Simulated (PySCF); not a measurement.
Species: C6H11O2P.
Numbering: `[CH3:1][C:2](=[O:3])[CH2:4][P@@:5]1(=[O:6])[CH2:7][C@H:8]1[CH3:9]` (hydrogens: H10, H11, H12 on C1; H13, H14 on C4; H15, H16 on C7; H17 on C8; H18, H19, H20 on C9)

The same species was optimised twice, with GFN2-xTB and with PBE0-D3(BJ)/def2-SVP (PySCF), and the same property calculations (PySCF, gas phase) were run on both structures.

```
     coordinate  GFN2-xTB  PBE0-D3(BJ)/def2-SVP  change
      P5=O6 (Å)     1.471                 1.497  +0.026
      P5–C7 (Å)     1.809                 1.790  -0.019
      P5–C8 (Å)     1.808                 1.791  -0.017
      C4–P5 (Å)     1.842                 1.826  -0.016
      C2–C4 (Å)     1.515                 1.522  +0.007
      C7–C8 (Å)     1.569                 1.564  -0.005
      C1–C2 (Å)     1.496                 1.501  +0.005
      C2=O3 (Å)     1.204                 1.207  +0.003
      C8–C9 (Å)     1.505                 1.507  +0.002
   C2–C4–P5 (°)     103.3                 110.3    +7.0
   O6–P5–C7 (°)     123.3                 127.5    +4.2
   C7–C8–C9 (°)     117.7                 121.1    +3.4
   O6–P5–C8 (°)     123.3                 126.5    +3.2
   C4–P5–C8 (°)     114.3                 111.7    -2.6
   C4–P5–C7 (°)     112.8                 110.3    -2.5
   C1–C2–C4 (°)     114.2                 115.8    +1.6
   C4–P5–O6 (°)     116.1                 114.6    -1.5
C1–C2–C4–P5 (°)       -87                   -75     +12
C2–C4–P5–O6 (°)        68                    67      -1
```

Rotational constants: A = 2037, B = 1148, C = 860.9 MHz (GFN2-xTB) against A = 1958, B = 1137, C = 841.4 MHz (PBE0-D3(BJ)/def2-SVP). Point groups within 0.08 Å: C1 and C1.

On the GFN2-xTB structure: HOMO (eV) -7.12 [PBE0/pcSseg-1]; LUMO (eV) -0.88 [PBE0/pcSseg-1]; dipole (D) 2.95 [PBE0/pcSseg-1]; GIAO shielding of C1 (ppm) 151.0 [PBE0/pcSseg-1]; GIAO shielding of C2 (ppm) -21.0 [PBE0/pcSseg-1]; GIAO shielding of O3 (ppm) -336.8 [PBE0/pcSseg-1]; GIAO shielding of C4 (ppm) 139.8 [PBE0/pcSseg-1]; GIAO shielding of P5 (ppm) 373.8 [PBE0/pcSseg-1]; GIAO shielding of O6 (ppm) 273.2 [PBE0/pcSseg-1]; GIAO shielding of C7 (ppm) 164.7 [PBE0/pcSseg-1]; GIAO shielding of C8 (ppm) 163.1 [PBE0/pcSseg-1].

Problem. What do these properties become on the PBE0-D3(BJ)/def2-SVP structure?

Solution. 
```csv
property,level,on GFN2-xTB,on PBE0-D3(BJ)/def2-SVP,change
HOMO (eV),PBE0/pcSseg-1,-7.12,-7.19,-0.07
LUMO (eV),PBE0/pcSseg-1,-0.88,-0.83,+0.05
dipole (D),PBE0/pcSseg-1,2.95,2.69,-0.26
"energy, GFN2-xTB geometry as zero (kcal/mol)",PBE0/pcSseg-1,0.0,-2.5,-2.5
GIAO shielding of C1 (ppm),PBE0/pcSseg-1,151.0,150.4,-0.6
GIAO shielding of C2 (ppm),PBE0/pcSseg-1,-21.0,-21.2,-0.2
GIAO shielding of O3 (ppm),PBE0/pcSseg-1,-336.8,-352.4,-15.6
GIAO shielding of C4 (ppm),PBE0/pcSseg-1,139.8,139.6,-0.2
GIAO shielding of P5 (ppm),PBE0/pcSseg-1,373.8,375.0,+1.2
GIAO shielding of O6 (ppm),PBE0/pcSseg-1,273.2,275.4,+2.2
GIAO shielding of C7 (ppm),PBE0/pcSseg-1,164.7,165.1,+0.4
GIAO shielding of C8 (ppm),PBE0/pcSseg-1,163.1,164.9,+1.8
```

The heavy atoms differ by 0.138 Å rms after alignment. Among bonds between heavy atoms P5=O6 changes most (+0.026 Å). Changes are differences of the printed values. Neither structure is proved a minimum here.

Shape of the structure used: `[CH3:1][C:2](=[O:3])[CH2:4][P@@:5]1(=[O:6])[CH2:7][C@H:8]1[CH3:9]`: C1–C2–C4–P5 -75°, C2–C4–P5–O6 67°.

Wall time of the runs with 20 atoms in the input: PBE0/pcSseg-1 NMR shielding (2 runs), 35 to 39 s each; PBE0-D3(BJ)/def2-SVP geometry optimisation, 1.9 min. They ran on one thread of Arm Neoverse V1 or Intel Xeon 6975P-C. Each time covers all that its run computed. The hosts were shared with other jobs, which can slow a run.
